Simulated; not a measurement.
CH8GaNSi, SMILES `C[SiH](N)[GaH2]`. Charge 0, multiplicity 1. The structure was optimised at the PBE0-D4/def2-TZVP level. It is one conformer, not always the lowest.

```xyz
12

C    -0.274   -1.713   -0.165
Si   -0.040    0.120   -0.473
N     1.657    0.461   -0.490
Ga   -1.054    1.537    1.199
H    -1.336   -1.971   -0.168
H     0.213   -2.300   -0.950
H     0.152   -2.013    0.794
H    -0.735    0.413   -1.775
H     1.968    1.411   -0.362
H     2.259   -0.022   -1.139
H    -2.437    1.191    1.874
H    -0.373    2.887    1.656
```

Question: What is the dipole moment at r2SCAN/def2-TZVPP? (Best estimate.)

Answer: The calculation gave: 1.46 D, with components (1.10, -0.50, -0.82) D in this frame, pointing from negative to positive charge.

Question: And with PBE, B3LYP, ωB97M-V? (Estimate.)

Answer: Computed: PBE 1.44 D, B3LYP 1.42 D, ωB97M-V 1.39 D.

Question: Give the Mulliken charges with r2SCAN, PBE, ωB97M-V in def2-TZVPP. (Best estimate.)

Answer: the program gave:
```tsv
atom	r2SCAN	PBE	ωB97M-V
C1	-0.29	-0.36	-0.44
Si2	0.32	0.25	0.28
N3	-0.45	-0.38	-0.36
Ga4	0.19	0.11	0.10
H5	0.08	0.11	0.12
H6	0.07	0.10	0.11
H7	0.07	0.10	0.12
H8	-0.13	-0.11	-0.08
H9	0.16	0.15	0.12
H10	0.14	0.14	0.10
H11	-0.08	-0.04	-0.03
H12	-0.08	-0.05	-0.04
```

B3LYP here is the variant with VWN-RPA as its local correlation; programs differ in this.

Wall-clock times of runs on this molecule (12 atoms): PBE0-D4/def2-TZVPP single point, 4.2 s; B97M-V/def2-TZVPP single point, 11 s; wB97M-V/def2-TZVPP single point, 16 s; PBE0-D4/def2-TZVP relaxation, 64 s; PBE0-D4/def2-TZVP vibrational analysis, 2.8 min. They ran on 4 threads of Arm Neoverse V1. The hosts were shared with other jobs. The program was a development build.
